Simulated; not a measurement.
A set of 12 reactions (redistribution), with CCSD(T)/CBS values in kJ/mol:

| reaction | ΔE |
| --- | --- |
| `OC[SiH2][SiH3]` + `N[SiH2][SiH2][SeH]` → `N[SiH2][SiH2][SiH3]` + `OC[SiH2][SeH]` | -4.9 |
| `[NH2][GeH2][SiH2]Cl` + `NCN[SiH3]` → `N[CH2][GeH2][NH2]` + `[SiH3]N[SiH2]Cl` | -101.6 |
| `[NH2][Hf]([F])([F])[Cl]` + `CS[SiH2][SiH2]S` → `[F][Hf]([F])([SH])[Cl]` + `CS[SiH2][SiH2]N` | -0.4 |
| `OC[SiH2][SiH3]` + `N[SiH2]C1O[SiH2]1` → `N[SiH2][SiH2]CO` + `[SiH3]C1O[SiH2]1` | 18.1 |
| `B[SiH](Cl)Br` + `N[CH2][GeH2][SiH3]` → `B[CH2][GeH2][SiH3]` + `N[SiH](Cl)Br` | -203.7 |
| `[OH][Zr]([OH])([F])[F]` + `CCCBS` → `[OH][Zr]([F])([F])[SH]` + `CCCBO` | -6.8 |
| `[CH3][SbH][C](C)=O` + `CO[SiH2]O[SiH3]` → `[CH3][SbH][SiH3]` + `CO[SiH2]OC(C)=O` | 41.1 |
| `F[Si](F)(Cl)O[SiH3]` + `O=C=[N][SnH3]` → `F[SiH](F)O[SiH3]` + `O=C=[N][SnH2][Cl]` | -1.9 |
| `OC#C[SiH3]` + `CS[SiH2]BO` → `CS[SiH2][SiH3]` + `OBC#CO` | -45.4 |
| `CBP` + `C[S][GeH2][CH3]` → `C[BH][GeH2][CH3]` + `CSP` | 80.3 |
| `F[CH](S)[AlH][SiH3]` + `C[CH]([AlH2])[SiH2]F` → `C[CH]([AlH2])[AlH][SiH3]` + `F[SiH2]C(F)S` | 37.7 |
| `B[SiH](Cl)Br` + `[SiH3][O][InH][Br]` → `B[SiH](Cl)O[SiH3]` + `[Br][InH][Br]` | -105.4 |

Isolated molecules relaxed with PBE0-D4/def2-TZVP; ΔE leaves out vibrations. CCSD(T)/CBS is the MP2 limit (def2-TZVPP, def2-QZVPP) plus CCSD(T) − MP2 in def2-TZVPP, frozen cores. Functionals use def2-TZVPP. B3LYP here is the variant with VWN-RPA as its local correlation; programs differ in this. Elements past krypton have def2 core potentials. For Br, Ge, Hf, In, Sb, Se, Sn, Zr outer-core shells are correlated without core-valence functions, which leaves a few kJ/mol of doubt a bond. Scalar relativity is left out up to krypton. One conformer a species, not always the lowest. Close contacts that the SMILES don't draw, and that count in the energies: Br···B 2.50 Å in `B[SiH](Cl)Br`; Al···S 2.55 Å in `F[CH](S)[AlH][SiH3]`; F···Al 2.07 Å in `C[CH]([AlH2])[SiH2]F`.

Problem. Give the mean, mean absolute and largest difference (level minus CCSD(T)/CBS, kJ/mol) for: PBE-D4, r2SCAN-D4, ωB97X-V, B2PLYP, r2SCAN, B3LYP, HF/def2-TZVPP, MP2/def2-TZVPP, SCS-MP2/def2-TZVPP, CCSD(T)/def2-TZVPP, HF/def2-QZVPP, MP2/def2-QZVPP, SCS-MP2/def2-QZVPP, CCSD/CBS(def2). (Best estimate.)

Solution. The program gave:
| level | mean | mean absolute | largest |
| --- | --- | --- | --- |
| PBE-D4 | 5.1 | 10.7 | 26.7 |
| r2SCAN-D4 | 1.8 | 5.7 | -11.9 |
| ωB97X-V | -0.1 | 4.0 | -15.1 |
| B2PLYP | -1.0 | 2.7 | -6.6 |
| r2SCAN | 1.6 | 5.8 | -12.2 |
| B3LYP | -1.5 | 5.3 | 11.9 |
| HF/def2-TZVPP | -11.4 | 11.9 | -62.2 |
| MP2/def2-TZVPP | 0.3 | 3.0 | -7.5 |
| SCS-MP2/def2-TZVPP | -0.7 | 3.3 | -6.0 |
| CCSD(T)/def2-TZVPP | 0.5 | 2.3 | 6.5 |
| HF/def2-QZVPP | -11.7 | 12.1 | -62.7 |
| MP2/def2-QZVPP | -0.1 | 3.2 | -10.2 |
| SCS-MP2/def2-QZVPP | -1.1 | 3.6 | 7.7 |
| CCSD/CBS(def2) | -1.8 | 1.9 | -10.5 |

The largest T1 diagnostic in the set is 0.017, for `[OH][Zr]([F])([F])[SH]` (customary mark 0.02).

CCSD(T)/CBS is a level of theory with its own doubt, and the functionals carry their triple-zeta basis error, so these figures describe this set and don't rank the functionals.

Wall times of runs on species here (4 to 15 atoms): PBE-D4/def2-TZVPP single point (46 runs), 0.8 to 7 s each on 2 to 4 threads, plus one NVIDIA H100 GPU for 2 of the runs; PBE0-D4/def2-TZVPP single point (46 runs), 1 to 10 s each on 2 to 4 threads, plus one NVIDIA H100 GPU for 2 of the runs; wB97X-V/def2-TZVPP single point (46 runs), 2.1 to 21 s each on 2 to 4 threads, plus one NVIDIA H100 GPU for 2 of the runs; MP2/def2-QZVPP single point (46 runs), 4.1 to 88 s each on 2 to 4 threads, plus one NVIDIA H100 GPU for 2 of the runs; PBE0-D4/def2-TZVP vibrational analysis (26 runs), 39 s to 10 min each on 2 to 4 threads, plus one NVIDIA H100 GPU for one of the runs; CCSD(T)/def2-TZVPP single point (46 runs), 3 s to 23 min each on 2 to 4 threads, plus one NVIDIA H100 GPU for 3 of the runs. They ran on various AMD EPYC, Arm Neoverse and Intel Xeon processors (where recorded). Some hosts and some GPUs were shared, so the times are rough. The program was a development build.
